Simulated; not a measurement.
All-electron atom: Cs+ in [Xe]. Calculated with a radial shooting solver on a logarithmic mesh with Libxc functionals: non-relativistic Kohn-Sham, exchange-only r2SCAN, spin-polarised, spherical densities, point nucleus; meta-GGA in the generalised Kohn-Sham scheme; relativity is left out, which matters for an element this heavy.

Local quantities along the radius. ELF = 1/(1 + alpha^2) is the electron localisation function; alpha = (tau - tau_W)/tau_unif compares the Pauli kinetic energy density with that of the uniform gas (summed over spins); -r V(r) is the screened charge that the Kohn-Sham potential of spin up presents (atomic units); s = |grad rho|/(2 (3 pi^2)^(1/3) rho^(4/3)) is the reduced gradient; 4 pi r^2 rho is in e/bohr.

r (bohr),ELF,alpha,-r V(r),s,4 pi r^2 rho
0.001057,1.000,0.02047,54.75,0.3771,1.470
0.001398,1.000,0.02153,54.65,0.3818,2.478
0.00185,0.999,0.02302,54.53,0.3881,4.128
0.002467,0.999,0.02522,54.36,0.3968,6.862
0.003265,0.999,0.02839,54.14,0.4083,11.00
0.004354,0.999,0.03338,53.84,0.4244,17.37
0.005761,0.998,0.04118,53.46,0.4459,26.06
0.007623,0.997,0.05439,52.96,0.4753,37.23
0.01017,0.994,0.07947,52.28,0.5169,50.24
0.01345,0.984,0.1290,51.45,0.5716,61.81
0.0178,0.946,0.2392,50.39,0.6398,68.71
0.02374,0.793,0.5115,49.01,0.7034,68.32
0.03141,0.474,1.052,47.20,0.6799,63.20
0.04156,0.317,1.468,45.22,0.4783,62.21
0.05543,0.473,1.055,42.74,0.2871,73.34
0.07335,0.704,0.6477,39.95,0.3141,88.72
0.09783,0.703,0.6505,36.54,0.4448,89.01
0.1294,0.431,1.149,32.74,0.4838,73.32
0.1713,0.375,1.290,28.75,0.2709,68.78
0.2284,0.681,0.6838,24.75,0.2694,78.22
0.3022,0.734,0.6018,20.66,0.5140,63.95
0.3999,0.284,1.588,16.52,0.6877,33.38
0.5334,0.368,1.310,13.05,0.1785,27.63
0.7057,0.775,0.5384,9.969,0.3399,31.06
0.9337,0.624,0.7764,7.141,0.6746,19.34
1.245,0.231,1.826,4.877,0.7238,8.503
1.648,0.568,0.8713,3.673,0.4672,6.133
2.198,0.841,0.4348,2.670,0.7663,4.169
2.908,0.728,0.6114,2.035,1.470,1.617
3.848,0.283,1.593,1.054,3.235,0.3155
5.132,0.018,7.418,1.094,9.146,0.02556
6.79,0.000,60.66,1.046,34.20,0.0008350

On this mesh the ELF has minima near r = 0.042, 0.15, 0.46, 1.2 bohr, which separate the shells, and maxima near 0.085 (0.74), 0.26 (0.75), 0.71 (0.78), 2.2 (0.84).

Run time: the run behind this took 0.16 s of wall time on one thread of Arm Neoverse V2. The host was shared, so the time is rough.
